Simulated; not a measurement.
CH5GeNSSi, relaxed with RKS PBE0-D4/def2-TZVP from a PBE-D4/def2-SVP geometry. The force threshold is 0.005 eV/Å; the program also tests the step.

Charge 0, multiplicity 1. The bonds changed during the relaxation, so this is another structure than the one it started from.

Start:

```xyz
10

Si    1.092    1.011   -1.246
S    -1.055    1.052   -0.954
Ge   -1.380   -1.052   -0.153
C    -1.243   -0.820    2.078
N    -0.046   -0.840    2.028
H     1.486   -0.123   -2.155
H     1.800    0.860    0.072
H     1.483    2.318   -1.884
H     0.047   -1.698   -0.422
H    -2.182   -0.706    2.636
```

```tsv
step	energy (eV)	largest force (eV/Å)	largest move (Å)
1	-77823.4590	2.191	0.000
2	-77823.5289	0.436	0.062
3	-77823.5321	0.297	0.048
4	-77823.5354	0.335	0.021
5	-77823.5478	0.258	0.061
6	-77823.5737	0.838	0.092
7 (rejected)	-77823.5413	2.454	0.195
8	-77823.6030	0.503	0.097
9	-77823.6158	0.220	0.097
10	-77823.6203	0.175	0.040
11	-77823.6220	0.130	0.079
14	-77823.6266	0.081	0.030
17	-77823.6278	0.072	0.015
20 (rejected)	-77823.6279	0.494	0.098
23 (rejected)	-77823.6282	0.885	0.110
26	-77823.6389	0.908	0.110
29	-77823.7569	1.900	0.195
32	-77823.8767	0.108	0.063
35	-77823.9074	0.182	0.090
38	-77823.9143	0.310	0.080
41	-77823.9179	0.030	0.046
44	-77823.9180	0.039	0.007
45	-77823.9180	0.001	0.002
```

End:

```xyz
10

Si    0.996    0.981   -1.138
S    -1.081    0.695   -1.451
Ge   -1.295   -1.478   -0.759
C    -1.139   -0.545    2.428
N    -1.057   -0.905    1.347
H     1.815    0.058   -1.966
H     1.362    0.781    0.291
H     1.342    2.383   -1.506
H     0.272   -1.767   -0.684
H    -1.216   -0.202    3.438
```

Hardware: 4 threads of an Arm Neoverse V2 on a shared host. Wall time 3.2 min, peak host memory 0.71 GiB.
